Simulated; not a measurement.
The gradient vanishes at this geometry of [GaH3]+.

```xyz
4

Ga     0.3022     0.0000     0.0224
H      1.8232     0.0000     0.1349
H     -1.0627     0.9382    -0.0786
H     -1.0627    -0.9382    -0.0786
```
Charge +1, spin multiplicity 2.

**Question.** Is this stationary point a minimum or a saddle point for frozen-core CCSD(T)/def2-TZVP, unrestricted as run? Give the evidence from the Hessian.

**Answer.** First-order saddle, 208i cm⁻¹. Harmonic wavenumbers (cm⁻¹): 208i, 575, 739, 1210, 1629, 2152. The lowest imaginary mode moves mainly H2, H3, H4. Stepping along it and relaxing lowers the energy by 2.23 kcal/mol: one Ga–H bond breaks, leaving an H atom loosely held by a GaH2 unit in a T shape (that point against this one: Ga–H 1.53/2.11 against 1.53/1.66 Å; sorted bond angles differing by up to 51°, perhaps another electronic state), and the point group is then C2v (minimum). At the final point <S²> of the reference = 0.75.
